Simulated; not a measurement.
Valence configurations of At I. Method: scalar-relativistic Kohn-Sham, BLYP, spin-polarised, spherical densities, finite nucleus; open shells are filled with parallel spins first (spin-orbit coupling, left out, can overturn this in heavy ions); Fermi nuclear charge, rms radius 5.5391 fm; computed with a radial shooting solver on a logarithmic mesh with Libxc functionals. Energies are relative to [Hg] 6p5; eigenvalues in eV for spin up.

| valence | E (eV) | moment (Bohr magnetons) | e(4f) | e(5d) | e(6p) | e(6s) |
|---|---|---|---|---|---|---|
| [Hg] 6p5 | 0.000 | 1 | -194.26 | -39.432 | -6.734 | -19.435 |
| [Xe] 4f14 5d9 6s2 6p6 | 34.624 | 1 | -200.91 | -44.402 | -7.517 | -21.237 |
| [Xe] 4f13 5d10 6s2 6p6 | 197.70 | 1 | -216.51 | -46.171 | -7.531 | -21.363 |
| [Xe] 4f14 5d10 6s1 6p6 | 12.840 | 1 | -195.99 | -41.066 | -7.344 | -20.502 |

NIST lists [Hg] 6p5 as the ground configuration; this level of theory agrees among the configurations tried. The energies are those of spherical high-spin densities, not of single terms.

Cost: 4 timed runs behind this took 0.31 to 0.33 s of wall time each, on one thread (processor not recorded).
